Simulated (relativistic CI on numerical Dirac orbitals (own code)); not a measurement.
**Rg LVIII: computed level list**

These numbers are calculated, not measured: Dirac-Coulomb-Breit CI, orbitals from a KLI potential per configuration, a model potential for QED, unscaled Slater integrals (own radial code, finite nucleus).

CI space (outside the closed core [Ar] 3d10 4p6): 4s²4d¹⁰4f⁸, 4s²4d⁹4f⁹, 4s²4d⁸4f¹⁰, 4s²4d¹⁰4f⁷5s, 4s²4d¹⁰4f⁶5s², 4s4d¹⁰4f⁹, 4s²4d¹⁰4f⁷6s, 4d¹⁰4f¹⁰, 4s²4d¹⁰4f⁷7s, 4s4d¹⁰4f⁷5s². Levels of other configurations are missing.

The lowest level is 4s²4d¹⁰4f⁸ ⁵G6, with 28 % of that term; Hund's rules for 4s²4d¹⁰4f⁸ give ⁷F with J = 6, of which the calculation keeps J, while another term leads.

```tsv
No.	Configuration	Term	J	E (cm⁻¹)	%	Lifetime (s)	jj configuration (%)
1	4s²4d¹⁰4f⁸	⁵G	6	0	28		4f7/2^2 (95)
2	4s²4d¹⁰4f⁸	³F	4	15345	27	2.82e+04	4f7/2^2 (96)
3	4s²4d¹⁰4f⁸	³P	2	74509	24	1.23e+01	4f7/2^2 (93)
4	4s²4d¹⁰4f⁸	³P	0	161221	49	7.92e-01	4f7/2^2 (82)
5	4s²4d¹⁰4f⁸	⁷F	5	264603	30	1.71e-06	4f5/2^5 4f7/2^3 (95)
6	4s²4d¹⁰4f⁸	⁷F	6	268026	32	1.45e-06	4f5/2^5 4f7/2^3 (92)
7	4s²4d¹⁰4f⁸	⁵D	3	282295	22	1.31e-06	4f5/2^5 4f7/2^3 (95)
8	4s²4d¹⁰4f⁸	⁵D	4	305041	30	1.66e-06	4f5/2^5 4f7/2^3 (94)
9	4s²4d¹⁰4f⁸	³M	10	312030	41		4f5/2^5 4f7/2^3 (98)
10	4s²4d¹⁰4f⁸	⁵D	1	318671	38	1.47e-06	4f5/2^5 4f7/2^3 (92)
11	4s²4d¹⁰4f⁸	³I	7	318735	29	3.93e-06	4f5/2^5 4f7/2^3 (99)
12	4s²4d¹⁰4f⁸	³K	8	340000	36	9.60e-03	4f5/2^5 4f7/2^3 (98)
13	4s²4d¹⁰4f⁸	³G	5	344247	24	3.37e-06	4f5/2^5 4f7/2^3 (98)
14	4s²4d¹⁰4f⁸	³L	9	350306	33	2.52e-03	4f5/2^5 4f7/2^3 (98)
15	4s²4d¹⁰4f⁸	³H	6	359903	32	1.09e-04	4f5/2^5 4f7/2^3 (98)
16	4s²4d¹⁰4f⁸	³H	5	360092	26	2.18e-06	4f5/2^5 4f7/2^3 (99)
17	4s²4d¹⁰4f⁸	³F	3	361220	21	4.34e-06	4f5/2^5 4f7/2^3 (96)
18	4s²4d¹⁰4f⁸	³I	7	376529	31	3.44e-05	4f5/2^5 4f7/2^3 (98)
19	4s²4d¹⁰4f⁸	³F	2	377393	38	4.03e-06	4f5/2^5 4f7/2^3 (93)
20	4s²4d¹⁰4f⁸	³P	2	402352	28	1.82e-05	4f5/2^5 4f7/2^3 (91)
21	4s²4d¹⁰4f⁸	⁵D	3	411042	25	4.42e-06	4f5/2^5 4f7/2^3 (95)
22	4s²4d¹⁰4f⁸	³F	4	413085	22	6.10e-05	4f5/2^5 4f7/2^3 (93)
23	4s²4d¹⁰4f⁸	³H	6	415656	27	6.88e-05	4f5/2^5 4f7/2^3 (94)
24	4s²4d¹⁰4f⁸	³H	4	419854	23	4.78e-05	4f5/2^5 4f7/2^3 (93)
25	4s²4d¹⁰4f⁸	³K	8	422708	35	3.64e-04	4f5/2^5 4f7/2^3 (95)
26	4s²4d¹⁰4f⁸	³F	2	426315	30	2.92e-06	4f5/2^5 4f7/2^3 (91)
27	4s²4d¹⁰4f⁸	³P	0	438754	46	3.58e-05	4f5/2^5 4f7/2^3 (74)
28	4s²4d¹⁰4f⁸	³H	5	444679	22	4.42e-05	4f5/2^5 4f7/2^3 (93)
29	4s²4d¹⁰4f⁸	³D	1	459563	30	2.95e-06	4f5/2^5 4f7/2^3 (93)
30	4s²4d¹⁰4f⁸	³I	7	460539	33	6.61e-05	4f5/2^5 4f7/2^3 (97)
31	4s²4d¹⁰4f⁸	³F	3	482204	34	7.48e-06	4f5/2^5 4f7/2^3 (94)
32	4s²4d¹⁰4f⁸	³D	1	504081	52	4.72e-06	4f5/2^5 4f7/2^3 (93)
33	4s²4d¹⁰4f⁸	³I	6	508008	25	5.73e-05	4f5/2^5 4f7/2^3 (86)
34	4s²4d¹⁰4f⁸	³G	4	522356	26	1.12e-05	4f5/2^5 4f7/2^3 (88)
35	4s²4d¹⁰4f⁸	³F	2	545958	33	2.21e-05	4f5/2^5 4f7/2^3 (84)
36	4s²4d¹⁰4f⁸	³G	4	548459	31	7.93e-06	4f5/2^5 4f7/2^3 (83)
37	4s²4d¹⁰4f⁸	⁷F	4	553494	41	8.45e-07	4f5/2^4 4f7/2^4 (86)
38	4s²4d¹⁰4f⁸	³G	3	557582	30	4.51e-05	4f5/2^5 4f7/2^3 (87)
39	4s²4d¹⁰4f⁸	³H	5	565826	28	2.56e-05	4f5/2^5 4f7/2^3 (87)
40	4s²4d¹⁰4f⁸	⁷F	6	568969	31	7.33e-07	4f5/2^4 4f7/2^4 (93)
41	4s²4d¹⁰4f⁸	⁷F	2	571572	40	6.63e-07	4f5/2^4 4f7/2^4 (91)
42	4s²4d¹⁰4f⁸	⁷F	5	576835	40	8.89e-07	4f5/2^4 4f7/2^4 (88)
43	4s²4d¹⁰4f⁸	⁷F	0	587178	44	6.74e-07	4f5/2^4 4f7/2^4 (91)
44	4s²4d¹⁰4f⁸	⁵H	7	601142	42	1.39e-06	4f5/2^4 4f7/2^4 (99)
45	4s²4d¹⁰4f⁸	⁵L	10	605218	43	1.80e-06	4f5/2^4 4f7/2^4 (98)
46	4s²4d¹⁰4f⁸	⁵L	9	609794	52	1.92e-06	4f5/2^4 4f7/2^4 (97)
47	4s²4d¹⁰4f⁸	⁵D	3	615237	20	8.43e-07	4f5/2^4 4f7/2^4 (91)
48	4s²4d¹⁰4f⁸	⁵L	8	615736	41	2.03e-06	4f5/2^4 4f7/2^4 (97)
49	4s²4d¹⁰4f⁸	⁵I	4	625165	26	8.88e-07	4f5/2^4 4f7/2^4 (96)
50	4s²4d¹⁰4f⁸	⁵H	6	627694	41	1.19e-06	4f5/2^4 4f7/2^4 (97)
51	4s²4d¹⁰4f⁸	³O	12	635324	63	2.49e-01	4f5/2^4 4f7/2^4 (100)
52	4s²4d¹⁰4f⁸	³N	11	636980	55	7.41e-06	4f5/2^4 4f7/2^4 (100)
53	4s²4d¹⁰4f⁸	⁵F	5	640439	20	9.89e-07	4f5/2^4 4f7/2^4 (97)
54	4s²4d¹⁰4f⁸	⁵I	8	646568	29	1.59e-06	4f5/2^4 4f7/2^4 (98)
55	4s²4d¹⁰4f⁸	⁵K	9	648147	44	1.51e-06	4f5/2^4 4f7/2^4 (99)
56	4s²4d¹⁰4f⁸	⁵H	4	648527	21	1.23e-06	4f5/2^4 4f7/2^4 (93)
57	4s²4d¹⁰4f⁸	⁵G	6	654869	23	1.32e-06	4f5/2^4 4f7/2^4 (97)
58	4s²4d¹⁰4f⁸	⁵I	7	656290	38	1.86e-06	4f5/2^4 4f7/2^4 (97)
59	4s²4d¹⁰4f⁸	⁵G	2	659142	37	1.14e-06	4f5/2^4 4f7/2^4 (95)
60	4s²4d¹⁰4f⁸	⁵H	3	660549	28	1.39e-06	4f5/2^4 4f7/2^4 (95)
61	4s²4d¹⁰4f⁸	³M	10	666725	71	9.76e-06	4f5/2^4 4f7/2^4 (100)
62	4s²4d¹⁰4f⁸	⁵I	5	667780	25	1.19e-06	4f5/2^4 4f7/2^4 (97)
63	4s²4d¹⁰4f⁸	⁵D	1	668995	34	1.26e-06	4f5/2^4 4f7/2^4 (90)
64	4s²4d¹⁰4f⁸	⁵G	4	676209	24	9.98e-07	4f5/2^4 4f7/2^4 (98)
65	4s²4d¹⁰4f⁸	⁵F	1	677650	31	9.47e-07	4f5/2^4 4f7/2^4 (91)
66	4s²4d¹⁰4f⁸	⁵H	7	682566	35	1.84e-06	4f5/2^4 4f7/2^4 (99)
67	4s²4d¹⁰4f⁸	³K	8	683713	44	4.77e-06	4f5/2^4 4f7/2^4 (99)
68	4s²4d¹⁰4f⁸	⁵P	3	684270	23	1.50e-06	4f5/2^4 4f7/2^4 (93)
69	4s²4d¹⁰4f⁸	³I	6	689021	23	2.13e-06	4f5/2^4 4f7/2^4 (96)
70	4s²4d¹⁰4f⁸	³H	5	692458	27	2.31e-06	4f5/2^4 4f7/2^4 (94)
```

Energies count from the lowest computed level; lifetimes are radiative, by E1, M1, E2, M2 decay to levels of this space only; some are left blank where a channel outside the calculation adds to the decay or the decay crosses a small, uncertain gap. Filled j subshells are mostly left out of the jj labels.

The mean weight of the leading LS term, summed over parents, in these 70 levels is 33 %, and that of the leading jj configuration (from the same eigenvectors) 94 %, so jj coupling describes them better and the LS labels are nominal.

At this charge energies of transitions that change n are usually good to better than 1 %, and those within a shell (Δn = 0) to a few per cent.

LS names give the leading component of a level, which can be under half, so a name can repeat, a term be missing and a line seem to break the LS rules.

The run behind this took 27 s on one thread (processor not recorded).
